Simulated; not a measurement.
The numbers below are computed, except where a source is named.
Correlation energies from several functionals, in hartree. Species: Ra [Rn] 7s2; Ba [Xe] 6s2. Level of theory: non-relativistic Kohn-Sham, PBE, spin-polarised, spherical densities, point nucleus (a radial shooting solver on a logarithmic mesh with Libxc functionals). Every spin shell is full or empty, so the densities are truly spherical. Functionals are evaluated on that one density, not self-consistently.

functional       Ra       Ba
PW92        -9.1827  -5.3562
VWN5        -9.2186  -5.3786
PZ          -9.1939  -5.3572
Wigner      -4.7333  -2.9696
Chachiyo    -9.0854  -5.2879
PBE         -5.4274  -3.0091
PBEsol      -6.0715  -3.4026
P86         -6.1086  -3.4225
PW91        -5.8198  -3.2492
AM05        -8.6623  -4.9953
TPSS        -5.4257  -3.0117
revTPSS     -5.4736  -3.0496
SCAN        -5.4679  -3.0165
r2SCAN      -5.4885  -3.0357
B95         -6.7584  -3.6881

Of two timed runs behind this, the shorter took 0.59 s of wall time and the longer 0.73 s, on one thread (processor not recorded).
